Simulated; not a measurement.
Reaction (formal exchange of groups at the Al–C bond): `C[CH2][AlH][OH]` + `COCCO` → `CO[CH2][AlH][OH]` + `CCCO`

Gas-phase electronic energies from the program, PBE0-D4/def2-TZVP geometries. CCSD(T)/CBS is the MP2 limit (def2-TZVPP, def2-QZVPP) plus CCSD(T) − MP2 in def2-TZVPP, frozen cores. Functionals use def2-TZVPP. Each species was taken in one conformer, which may not be the lowest.

| level | ΔE (kJ/mol) |
| --- | --- |
| r2SCAN-D4 | 25.7 |
| ωB97X-V | 26.5 |
| ωB97M-V | 26.4 |
| PBE | 23.6 |
| HF/def2-TZVPP | 31.7 |
| CCSD(T)/def2-TZVPP | 26.9 |
| SCS-MP2/def2-QZVPP | 27.6 |
| CCSD/CBS(def2) | 27.5 |

**Question.** What does CCSD(T)/CBS give? (An estimate is asked.)

**Answer.** The program gave: +26.7 kJ/mol. The listed levels differ from it by -1.0, -0.2, -0.3, -3.1, 5.0, 0.2, 0.9, 0.8 kJ/mol.

Largest T1 diagnostic among the species: 0.012.

In def2-TZVPP, CCSD(T) changes the Hartree–Fock value by −4.8 kJ/mol (the triples alone add −0.9 kJ/mol) and MP2 changes it by −3.5 kJ/mol.

CCSD(T)/CBS has its own doubt, a few kJ/mol and more with outer-core shells, so smaller differences from it don't rank the levels.

Wall times of runs on species here (11 to 13 atoms): PBE0-D4/def2-TZVPP single point (4 runs), 2.1 to 4.1 s each; PBE0-D4/def2-TZVP vibrational analysis (3 runs), 1.8 to 2.4 min each. They ran on 2 to 4 threads of AMD EPYC 7R13 or Intel Xeon Platinum 8581C (where recorded). Some hosts were shared, and the program was a development build.
